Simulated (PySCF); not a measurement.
PySCF job for oxetane-3-carbaldehyde (C4H6O2), SMILES C(C1COC1)=O, PBE/def2-TZVP. Geometry optimised at ωB97X-D3(BJ)/def2-SVP. One conformer was computed; it need not be the lowest.

```python
import numpy as np
from pyscf import gto, scf, dft, lo
from pyscf.data import radii
from pyscf.prop.polarizability import rks as pol

mol = gto.M(
    atom='''
    O     2.48304958   -0.04782004    0.00000000
    C     1.35272801    0.36256471    0.00000000
    C     0.12262688   -0.50756290   -0.00000000
    C    -0.95435328   -0.08959749    1.02603035
    O    -1.84313719    0.35388896    0.00000000
    C    -0.95435327   -0.08959748   -1.02603034
    H     1.13588585    1.46510161    0.00000000
    H     0.41970956   -1.56496707   -0.00000000
    H    -0.66917373    0.72471643    1.71677758
    H    -1.36821856   -0.92647992    1.61498756
    H    -0.66917373    0.72471644   -1.71677758
    H    -1.36821856   -0.92647991   -1.61498758
    ''',
    basis='def2-TZVP',
    charge=0,
    spin=0,
    symmetry=True,
    max_memory=1600,
    verbose=4,
)
mf = dft.RKS(mol, xc='pbe').density_fit(auxbasis='def2-universal-jkfit')
mf.grids.level = 3
mf.conv_tol = 1e-10
mf.max_cycle = 100
mf.kernel()
mf.analyze()

# [left out here: the lines that compute and print the populations, bond orders and multipoles]
```

Log of the run:

```
PySCF version 2.14.0

[INPUT] verbose = 4
[INPUT] num. atoms = 12
[INPUT] num. electrons = 46
[INPUT] charge = 0
[INPUT] spin (= nelec alpha-beta = 2S) = 0
[INPUT] symmetry True subgroup None
[INPUT] Mole.unit = angstrom
[INPUT] Symbol           X                Y                Z      unit          X                Y                Z       unit  Magmom
[INPUT]  1 O      2.483049580000  -0.047820040000   0.000000000000 AA    4.692283659916  -0.090366778866   0.000000000000 Bohr   0.0
[INPUT]  2 C      1.352728010000   0.362564710000   0.000000000000 AA    2.556285459928   0.685148004332   0.000000000000 Bohr   0.0
[INPUT]  3 C      0.122626880000  -0.507562900000   0.000000000000 AA    0.231731218710  -0.959154871990   0.000000000000 Bohr   0.0
[INPUT]  4 C     -0.954353280000  -0.089597490000   1.026030350000 AA   -1.803466325280  -0.169314717548   1.938916356992 Bohr   0.0
[INPUT]  5 O     -1.843137190000   0.353888960000   0.000000000000 AA   -3.483024499100   0.668753212907   0.000000000000 Bohr   0.0
[INPUT]  6 C     -0.954353270000  -0.089597480000  -1.026030340000 AA   -1.803466306383  -0.169314698651  -1.938916338094 Bohr   0.0
[INPUT]  7 H      1.135885850000   1.465101610000   0.000000000000 AA    2.146513165269   2.768640787559   0.000000000000 Bohr   0.0
[INPUT]  8 H      0.419709560000  -1.564967070000   0.000000000000 AA    0.793136120262  -2.957359156263   0.000000000000 Bohr   0.0
[INPUT]  9 H     -0.669173730000   0.724716430000   1.716777580000 AA   -1.264555079454   1.369515570673   3.244239442994 Bohr   0.0
[INPUT] 10 H     -1.368218560000  -0.926479920000   1.614987560000 AA   -2.585558356947  -1.750793308709   3.051884182980 Bohr   0.0
[INPUT] 11 H     -0.669173730000   0.724716440000  -1.716777580000 AA   -1.264555079454   1.369515589570  -3.244239442994 Bohr   0.0
[INPUT] 12 H     -1.368218560000  -0.926479910000  -1.614987580000 AA   -2.585558356947  -1.750793289812  -3.051884220774 Bohr   0.0

nuclear repulsion = 231.612253816474
[...]
MO #204 (A" #80), energy= 6.02413368560862 occ= 0
MO #205 (A" #81), energy= 6.20064223061086 occ= 0
MO #206 (A' #125), energy= 6.20726648852303 occ= 0
MO #207 (A' #126), energy= 6.26992491599946 occ= 0
MO #208 (A' #127), energy= 6.32077054233425 occ= 0
MO #209 (A" #82), energy= 6.62415300670338 occ= 0
MO #210 (A' #128), energy= 6.62458057541023 occ= 0
MO #211 (A' #129), energy= 6.63692901522673 occ= 0
MO #212 (A" #83), energy= 6.65294224548176 occ= 0
MO #213 (A' #130), energy= 6.80097881890273 occ= 0
MO #214 (A' #131), energy= 6.91067002771828 occ= 0
MO #215 (A' #132), energy= 6.93550280292899 occ= 0
MO #216 (A" #84), energy= 7.0395913509454 occ= 0
MO #217 (A' #133), energy= 21.9840502521388 occ= 0
MO #218 (A" #85), energy= 22.2061323430902 occ= 0
MO #219 (A' #134), energy= 22.2584674719925 occ= 0
MO #220 (A' #135), energy= 22.5346374005814 occ= 0
MO #221 (A' #136), energy= 43.3743455677092 occ= 0
MO #222 (A' #137), energy= 43.6952266588041 occ= 0
 ** Mulliken pop on meta-lowdin orthogonal AOs  **
 ** Mulliken pop  **
pop of  0 O 1s            1.99993
pop of  0 O 2s            1.68286
pop of  0 O 3s            0.00940
pop of  0 O 4s            0.00054
pop of  0 O 5s            0.00005
pop of  0 O 2px           1.53794
pop of  0 O 2py           1.79889
pop of  0 O 2pz           1.29711
pop of  0 O 3px           0.00242
pop of  0 O 3py           0.00704
pop of  0 O 3pz           0.00137
pop of  0 O 4px           0.00014
pop of  0 O 4py           0.00010
pop of  0 O 4pz           0.00001
pop of  0 O 3dxy          0.00411
pop of  0 O 3dyz          0.00034
pop of  0 O 3dz^2         0.00232
pop of  0 O 3dxz          0.00264
pop of  0 O 3dx2-y2       0.00512
pop of  0 O 4dxy          0.00025
pop of  0 O 4dyz          0.00001
pop of  0 O 4dz^2         0.00018
pop of  0 O 4dxz          0.00004
pop of  0 O 4dx2-y2       0.00033
pop of  0 O 4f-3          0.00046
pop of  0 O 4f-2          0.00005
pop of  0 O 4f-1          0.00003
pop of  0 O 4f+0          0.00003
pop of  0 O 4f+1          0.00022
pop of  0 O 4f+2          0.00007
pop of  0 O 4f+3          0.00026
pop of  1 C 1s            1.99986
pop of  1 C 2s            0.98374
pop of  1 C 3s            0.00891
pop of  1 C 4s            0.00052
pop of  1 C 5s            0.00014
pop of  1 C 2px           0.89389
pop of  1 C 2py           1.05733
pop of  1 C 2pz           0.75432
pop of  1 C 3px           0.01550
pop of  1 C 3py           0.00700
pop of  1 C 3pz           0.00152
pop of  1 C 4px           0.00108
pop of  1 C 4py           0.00078
pop of  1 C 4pz           0.00019
pop of  1 C 3dxy          0.00424
pop of  1 C 3dyz          0.00037
pop of  1 C 3dz^2         0.00126
pop of  1 C 3dxz          0.00217
pop of  1 C 3dx2-y2       0.00235
pop of  1 C 4dxy          0.00032
pop of  1 C 4dyz          0.00004
pop of  1 C 4dz^2         0.00007
pop of  1 C 4dxz          0.00025
pop of  1 C 4dx2-y2       0.00078
pop of  1 C 4f-3          0.00103
pop of  1 C 4f-2          0.00002
pop of  1 C 4f-1          0.00057
pop of  1 C 4f+0          0.00035
pop of  1 C 4f+1          0.00063
pop of  1 C 4f+2          0.00009
pop of  1 C 4f+3          0.00064
pop of  2 C 1s            1.99985
pop of  2 C 2s            1.01656
pop of  2 C 3s            0.00283
pop of  2 C 4s            0.00114
pop of  2 C 5s            0.00009
pop of  2 C 2px           1.01081
pop of  2 C 2py           1.09610
pop of  2 C 2pz           1.01012
pop of  2 C 3px           0.00435
pop of  2 C 3py           0.00246
pop of  2 C 3pz           0.00233
pop of  2 C 4px           0.00100
pop of  2 C 4py           0.00051
pop of  2 C 4pz           0.00011
pop of  2 C 3dxy          0.00153
pop of  2 C 3dyz          0.00062
pop of  2 C 3dz^2         0.00110
pop of  2 C 3dxz          0.00062
pop of  2 C 3dx2-y2       0.00118
pop of  2 C 4dxy          0.00035
pop of  2 C 4dyz          0.00007
pop of  2 C 4dz^2         0.00029
pop of  2 C 4dxz          0.00019
pop of  2 C 4dx2-y2       0.00066
pop of  2 C 4f-3          0.00084
pop of  2 C 4f-2          0.00004
pop of  2 C 4f-1          0.00030
pop of  2 C 4f+0          0.00008
pop of  2 C 4f+1          0.00051
pop of  2 C 4f+2          0.00002
pop of  2 C 4f+3          0.00041
pop of  3 C 1s            1.99986
pop of  3 C 2s            1.01621
pop of  3 C 3s            0.00404
pop of  3 C 4s            0.00076
pop of  3 C 5s            0.00006
pop of  3 C 2px           0.89599
pop of  3 C 2py           1.09793
pop of  3 C 2pz           0.95255
pop of  3 C 3px           0.00543
pop of  3 C 3py           0.00462
pop of  3 C 3pz           0.00498
pop of  3 C 4px           0.00025
pop of  3 C 4py           0.00054
pop of  3 C 4pz           0.00044
pop of  3 C 3dxy          0.00187
pop of  3 C 3dyz          0.00234
pop of  3 C 3dz^2         0.00246
pop of  3 C 3dxz          0.00198
pop of  3 C 3dx2-y2       0.00236
pop of  3 C 4dxy          0.00031
pop of  3 C 4dyz          0.00029
pop of  3 C 4dz^2         0.00019
pop of  3 C 4dxz          0.00020
pop of  3 C 4dx2-y2       0.00025
pop of  3 C 4f-3          0.00002
pop of  3 C 4f-2          0.00077
pop of  3 C 4f-1          0.00026
pop of  3 C 4f+0          0.00021
pop of  3 C 4f+1          0.00010
pop of  3 C 4f+2          0.00072
pop of  3 C 4f+3          0.00004
pop of  4 O 1s            1.99993
pop of  4 O 2s            1.66997
pop of  4 O 3s            0.00479
pop of  4 O 4s            0.00058
pop of  4 O 5s            0.00003
pop of  4 O 2px           1.62895
pop of  4 O 2py           1.81640
pop of  4 O 2pz           1.24149
pop of  4 O 3px           0.00364
pop of  4 O 3py           0.00608
pop of  4 O 3pz           0.00522
pop of  4 O 4px           0.00016
pop of  4 O 4py           0.00012
pop of  4 O 4pz           0.00005
pop of  4 O 3dxy          0.00360
pop of  4 O 3dyz          0.00080
pop of  4 O 3dz^2         0.00053
pop of  4 O 3dxz          0.00293
pop of  4 O 3dx2-y2       0.00309
pop of  4 O 4dxy          0.00032
pop of  4 O 4dyz          0.00004
pop of  4 O 4dz^2         0.00003
pop of  4 O 4dxz          0.00008
pop of  4 O 4dx2-y2       0.00024
pop of  4 O 4f-3          0.00013
pop of  4 O 4f-2          0.00004
pop of  4 O 4f-1          0.00008
pop of  4 O 4f+0          0.00005
pop of  4 O 4f+1          0.00016
pop of  4 O 4f+2          0.00002
pop of  4 O 4f+3          0.00007
pop of  5 C 1s            1.99986
pop of  5 C 2s            1.01621
pop of  5 C 3s            0.00404
pop of  5 C 4s            0.00076
pop of  5 C 5s            0.00006
pop of  5 C 2px           0.89599
pop of  5 C 2py           1.09793
pop of  5 C 2pz           0.95255
pop of  5 C 3px           0.00543
pop of  5 C 3py           0.00462
pop of  5 C 3pz           0.00498
pop of  5 C 4px           0.00025
pop of  5 C 4py           0.00054
pop of  5 C 4pz           0.00044
pop of  5 C 3dxy          0.00187
pop of  5 C 3dyz          0.00234
pop of  5 C 3dz^2         0.00246
pop of  5 C 3dxz          0.00198
pop of  5 C 3dx2-y2       0.00236
pop of  5 C 4dxy          0.00031
pop of  5 C 4dyz          0.00029
pop of  5 C 4dz^2         0.00019
pop of  5 C 4dxz          0.00020
pop of  5 C 4dx2-y2       0.00025
pop of  5 C 4f-3          0.00002
pop of  5 C 4f-2          0.00077
pop of  5 C 4f-1          0.00026
pop of  5 C 4f+0          0.00021
pop of  5 C 4f+1          0.00010
pop of  5 C 4f+2          0.00072
pop of  5 C 4f+3          0.00004
pop of  6 H 1s            0.92530
pop of  6 H 2s            0.00568
pop of  6 H 3s            0.00330
pop of  6 H 2px           0.00029
pop of  6 H 2py           0.00109
pop of  6 H 2pz           0.00002
pop of  7 H 1s            0.86234
pop of  7 H 2s            0.00564
pop of  7 H 3s            0.00285
pop of  7 H 2px           0.00017
pop of  7 H 2py           0.00054
pop of  7 H 2pz           0.00008
pop of  8 H 1s            0.88333
pop of  8 H 2s            0.00476
pop of  8 H 3s            0.00279
pop of  8 H 2px           0.00017
pop of  8 H 2py           0.00058
pop of  8 H 2pz           0.00036
pop of  9 H 1s            0.87707
pop of  9 H 2s            0.00483
pop of  9 H 3s            0.00286
pop of  9 H 2px           0.00042
pop of  9 H 2py           0.00044
pop of  9 H 2pz           0.00027
pop of  10 H 1s           0.88333
pop of  10 H 2s           0.00476
pop of  10 H 3s           0.00279
pop of  10 H 2px          0.00017
pop of  10 H 2py          0.00058
pop of  10 H 2pz          0.00036
pop of  11 H 1s           0.87707
pop of  11 H 2s           0.00483
pop of  11 H 3s           0.00286
pop of  11 H 2px          0.00042
pop of  11 H 2py          0.00044
pop of  11 H 2pz          0.00027
 [note: PySCF takes these on meta-Lowdin orbitals]
 ** Mulliken atomic charges  **
charge of    0O =     -0.35427
charge of    1C =      0.26005
charge of    2C =     -0.15707
charge of    3C =      0.00200
charge of    4O =     -0.38965
charge of    5C =      0.00200
charge of    6H =      0.06431
charge of    7H =      0.12837
charge of    8H =      0.10801
charge of    9H =      0.11411
charge of   10H =      0.10801
charge of   11H =      0.11411
Dipole moment(X, Y, Z, Debye): -1.25330, -0.41479, -0.00000
Mulliken charges [-0.2013 -0.0333  0.0735 -0.0649 -0.2531 -0.0649  0.0677  0.1035  0.0943
  0.0922  0.0943  0.0922] spin [0. 0. 0. 0. 0. 0. 0. 0. 0. 0. 0. 0.]
lowdin charges [ 0.1489 -0.3008 -0.2302 -0.2654  0.1574 -0.2654  0.1143  0.1524  0.1215
  0.1229  0.1215  0.1229] spin [0. 0. 0. 0. 0. 0. 0. 0. 0. 0. 0. 0.]
meta_lowdin charges [-0.3543  0.26   -0.1571  0.002  -0.3896  0.002   0.0643  0.1284  0.108
  0.1141  0.108   0.1141] spin [0. 0. 0. 0. 0. 0. 0. 0. 0. 0. 0. 0.]
IAO charges [-0.361   0.2508 -0.2013 -0.0455 -0.4082 -0.0455  0.0882  0.1608  0.1371
  0.1437  0.1371  0.1437] spin [0. 0. 0. 0. 0. 0. 0. 0. 0. 0. 0. 0.]
bond order O1-C2: Mayer 2.183, Wiberg (Lowdin) 2.791
bond order O1-C3: Mayer -0.068, Wiberg (Lowdin) 0.195
bond order C2-C3: Mayer 0.903, Wiberg (Lowdin) 1.214
bond order C2-C4: Mayer 0.061, Wiberg (Lowdin) 0.154
bond order C3-C4: Mayer 0.976, Wiberg (Lowdin) 1.115
bond order C3-O5: Mayer -0.035, Wiberg (Lowdin) 0.189
bond order C4-O5: Mayer 1.067, Wiberg (Lowdin) 1.447
bond order C2-C6: Mayer 0.061, Wiberg (Lowdin) 0.154
bond order C3-C6: Mayer 0.976, Wiberg (Lowdin) 1.115
bond order C4-C6: Mayer 0.033, Wiberg (Lowdin) 0.346
bond order O5-C6: Mayer 1.067, Wiberg (Lowdin) 1.447
bond order C2-H7: Mayer 0.947, Wiberg (Lowdin) 0.851
bond order C3-H8: Mayer 0.921, Wiberg (Lowdin) 0.810
bond order C4-H9: Mayer 0.928, Wiberg (Lowdin) 0.885
bond order C4-H10: Mayer 0.926, Wiberg (Lowdin) 0.884
bond order C6-H11: Mayer 0.928, Wiberg (Lowdin) 0.885
bond order C6-H12: Mayer 0.926, Wiberg (Lowdin) 0.884
dipole / D [-1.2533 -0.4148 -0.    ] traceless quadrupole (Buckingham) / D A [[-14.8497   4.1651   0.    ]
 [  4.1651   6.0198   0.    ]
 [  0.       0.       8.8299]]
ESP charges [-0.4055  0.3586 -0.1809  0.1534 -0.3775  0.1534  0.0231  0.0979  0.0372
  0.0515  0.0372  0.0515]
Isotropic polarizability 53.5741944077
Polarizability anisotropy 11.1756274355
```

The calculation finished and met its thresholds.

Cost: about 100 core-seconds (a rough figure).
